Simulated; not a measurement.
Reactions of CH$_{8}$AlClSi$_{2}$ (`[SiH3][CH2][AlH][SiH2]Cl`).

Program: an electronic-structure code. Geometries: PBE0-D4/def2-TZVP. ΔE: electronic, gas phase. CCSD(T)/CBS is the MP2 limit (def2-TZVPP, def2-QZVPP) plus CCSD(T) − MP2 in def2-TZVPP, frozen cores. This one scheme is used for every species. Functionals use def2-TZVPP. Elements past krypton have def2 core potentials. For I, Sn outer-core shells are correlated without core-valence functions, which leaves a few kJ/mol of doubt a bond. Each species was taken in one conformer, which may not be the lowest. Close contacts that the SMILES don't draw, and that count in the energies: Cl···Al 2.50 Å in `[SiH3][CH2][AlH][SiH2]Cl`; Cl···Al 2.48 Å in `[SiH3][CH2][AlH][CH2]Cl`.

```tsv
reaction	ωB97X-V (eV)	ωB97M-V (eV)	r2SCAN-D4 (eV)	PBE0-D4 (eV)
`[SiH3][CH2][AlH][SiH2]Cl` + `[OH][SnH2][OH]` → `[OH][SnH2][O][SiH3]` + `[CH3][AlH][SiH2]Cl`	-0.99	-0.90	-0.91	-0.85
`[SiH3][CH2][AlH][SiH2]Cl` + `C=C` → `C=[CH][AlH][CH2][SiH3]` + `[SiH3]Cl`	-0.09	-0.07	-0.02	0.04
`[SiH3][CH2][AlH][SiH2]Cl` + `N[SiH3]` → `[SiH3]N[SiH2]Cl` + `[AlH2][CH2][SiH3]`	-0.74	-0.72	-0.65	-0.57
`[SiH3][CH2][AlH][SiH2]Cl` + `[NH2][AlH][CH2][SiH3]` → `[SiH3][CH2][AlH][SiH3]` + `[NH2][AlH][CH2][SiH2]Cl`	-0.16	-0.09	-0.11	-0.13
`[SiH3][CH2][AlH][SiH2]Cl` + `BN[SiH2][SiH3]` → `BN([SiH2][SiH3])[SiH2]Cl` + `[AlH2][CH2][SiH3]`	-0.55	-0.55	-0.45	-0.39
`[SiH3][CH2][AlH][SiH2]Cl` + `OCS[SiH3]` → `[SiH3]OCS[SiH3]` + `[CH3][AlH][SiH2]Cl`	-0.79	-0.70	-0.68	-0.64
`[SiH3][CH2][AlH][SiH2]Cl` + HI → `Cl[SiH2]I` + `[AlH2][CH2][SiH3]`	-0.82	-0.80	-0.77	-0.73
`[SiH3][CH2][AlH][SiH2]Cl` + `CCl` → `[SiH3][CH2][AlH][CH2]Cl` + `[SiH3]Cl`	-0.09	-0.10	-0.08	0.03
`[SiH3][CH2][AlH][SiH2]Cl` + `[OH][SnH3]` → `[SiH3]C[O][SnH3]` + `[AlH2][SiH2]Cl`	1.24	1.39	1.39	1.36
`[SiH3][CH2][AlH][SiH2]Cl` + `O[CH2][AlH][Cl]` → `[SiH3]O[CH2][AlH][Cl]` + `[CH3][AlH][SiH2]Cl`	-0.92	-0.84	-0.89	-0.81
```

Problem. Give the CCSD(T)/CBS values in the same order. (An estimate is asked.)

Solution. The program gave: -0.99, -0.09, -0.75, -0.16, -0.58, -0.76, -0.86, -0.10, 1.33, -0.91 eV.

Largest T1 diagnostic: 0.014, for `[OH][SnH2][OH]`.

Wall-clock times of runs on species here (2 to 15 atoms): PBE0-D4/def2-TZVPP single point (26 runs), 0.35 to 9.6 s each on 2 to 4 threads, plus one NVIDIA H100 GPU for one of the runs; wB97X-V/def2-TZVPP single point (26 runs), 0.9 to 22 s each on 2 to 4 threads, plus one NVIDIA H100 GPU for one of the runs; CCSD(T)/def2-QZVPP single point (6 runs), 2.6 s to 1.9 min each on 2 to 4 threads, plus one NVIDIA H100 GPU for one of the runs; PBE0-D4/def2-TZVP vibrational analysis (18 runs), 3.6 s to 5.8 min each on 2 to 4 threads. They ran on various AMD EPYC, Arm Neoverse and Intel Xeon processors (where recorded). Some hosts and some GPUs were shared with other jobs. The program was a development build.
